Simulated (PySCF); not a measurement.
**Structure elucidation problem**

The spectra below were simulated for a compound C6H7BO2.

¹H NMR (400 MHz, computed): δ 7.84 (m, 2H), 7.56 (m, 1H), 7.51 (m, 2H), 4.29 (br s, 2H).

¹³C{¹H} NMR (computed): δ 139.2, 137.1, 134.5, 133.3.

Fast rotation and ring inversion assumed for equivalent nuclei, no solvent model, non-relativistic, one computed conformer. Coordinates at the PBE0-D3(BJ)/def2-SVP level; σ from GIAO-PBE0/pcSseg-1; J couplings at B3LYP/pcJ-1 (spin–dipole term only in couplings to heteroatoms); PySCF.

Shifts are taken against calculated references (same method and geometry level): TMS for ¹H, ¹³C.

Q: Propose a structure and justify it.

A: 
- 4 carbon signals for 6 carbons: some carbons are equivalent by symmetry or fast rotation.
- Carbon types of the structure: 1 × C, 5 × CH, leaving 2 H on heteroatoms.
- δC 139.2, 137.1, 133.3: aromatic CH; the aromatic region.
- δC 134.5: substituted aromatic carbon.
- δH 7.84, 7.56, 7.51: hydrogen on an aromatic CH; aromatic region.
- δH 4.29: hydrogen on an oxygen bonded to B; labile proton, position sensitive to the medium.

The compound is SMILES OB(O)c1ccccc1.

This is the structure that produced the data.

The OH or NH signal is concentration- and solvent-dependent in practice; the value given is the gas-phase one. A carbon bonded to boron is broadened by the quadrupolar boron nucleus and is often missing from a measured spectrum. Multiplet labels drop couplings under 1 Hz and merge nearly equal ones. Couplings among chemically equivalent protons are left out too, so labels in AA′BB′ or AA′XX′ sets are apparent multiplicities. Unscaled 3J(H,H) at this level run about 10 % above measured values. Shifts are as computed. Against solution values, carbons near 30 ppm lie about +2 ppm off and those near 130 ppm about +5 ppm. Of 1211 compounds with measured shifts, 218 miss one by over three times the rms of a fit or turn the order of signals round; such compounds aren't used in these exercises.

Wall time of the runs with 16 atoms in the input: PBE0/pcSseg-1 NMR shielding, 23 s; B3LYP/pcJ-1 indirect spin-spin coupling, 66 s. They ran on one thread (processor not recorded). This isn't a like-for-like benchmark.
